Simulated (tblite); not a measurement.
C₆H₇OP.
Structure used (GFN2-xTB), in Å, numbered top down from 1:
```
atom  x, y, z in Å
C1    -3.074    0.659   -0.367
C2    -2.269   -0.395   -0.406
C3    -0.828   -0.311   -0.310
C4     0.007   -1.389   -0.349
O5     1.311   -1.123   -0.248
C6     1.536    0.197   -0.125
C7     2.960    0.619   -0.005
P8     0.132    1.186   -0.127
H9    -2.677    1.656   -0.258
H10   -4.143    0.566   -0.442
H11   -2.669   -1.395   -0.515
H12   -0.251   -2.428   -0.451
H13    3.425    0.150    0.863
H14    3.523    0.317   -0.888
H15    3.014    1.699    0.101
```

Calculated harmonic vibrations of the isolated species, GFN2-xTB (tblite), most abundant isotopes, no scaling. The method is semi-empirical: single wavenumbers can be off by several per cent or more. One conformer, not necessarily the lowest.

Harmonic wavenumbers (cm⁻¹): 75.6, 97.8, 146.8, 163.9, 293.7, 294.2, 419.0, 436.9, 513.3, 526.3, 665.6, 676.2, 738.6, 752.0, 753.7, 880.3, 958.0, 984.9, 1004.0, 1020.5, 1139.7, 1195.6, 1217.4, 1257.5, 1284.6, 1300.7, 1393.9, 1395.6, 1458.1, 1471.3, 1516.0, 1673.1, 2988.3, 3004.5, 3043.0, 3053.4, 3090.6, 3120.2, 3133.8.

A = 4379, B = 1224, C = 962.2 MHz; mass 126.023 u (most abundant isotopes); point group Cs, symmetry number 1.

Question: Zero-point energy?

Answer: ½Σν̃ = 24569 cm⁻¹ = 293.91 kJ/mol.

Question: What is S at 298.15 K and 1 bar for an ideal gas of classical rigid rotors and harmonic oscillators?

Answer: Translation 169.17, rotation 119.34, vibration 87.29: S = 375.8 J/(mol K).

Question: And Cp and H(298.15 K) − H(0)?

Answer: Cp = 133.66 J/(mol K), of which vibrations give 100.41 (their classical limit is 39 R = 324.3); H(298.15 K) − H(0) = 24.36 kJ/mol without the zero-point energy, 14.44 from vibrations.

Question: Blend soft modes into free rotors: weight 1/[1 + (100 cm⁻¹/ν̃)⁴] for the oscillator and the rest for a rotor with moment μB/(μ + B), μ = h/(8π²ν), B = 10⁻⁴⁴ kg m². What vibrational entropy results?

Answer: 83.00 J/(mol K) in place of 87.29, which changes −T·S at 298.15 K by +1.28 kJ/mol.

Question: What must be added to the electronic energy to get the Gibbs energy at 298.15 K and 1 bar?

Answer: ZPE + [H(298.15 K) − H(0)] − T·S = 293.91 + 24.36 − 112.05 = 206.22 kJ/mol.

Question: How do the functions run with temperature in this model?

Answer: 
| T (K) | S (J/(mol K)) | Cp (J/(mol K)) | H − H(0) (kJ/mol) | G − H(0) (kJ/mol) | ln q(vib) |
| --- | --- | --- | --- | --- | --- |
| 50 | 235.6 | 47.6 | 1.90 | -9.88 | 0.21 |
| 100 | 274.3 | 65.5 | 4.75 | -22.69 | 0.96 |
| 373.15 | 408.6 | 159.0 | 35.35 | -117.11 | 6.15 |
| 500 | 460.4 | 195.5 | 57.93 | -172.28 | 8.67 |
| 750 | 549.8 | 244.7 | 113.46 | -298.89 | 13.54 |
| 1000 | 624.7 | 275.6 | 178.77 | -445.97 | 18.10 |

q(vib) and H(0) count from the zero-point level.

Hindered rotation and anharmonicity are outside this model. Other conformers, if any are populated, would add a mixing term that is left out.
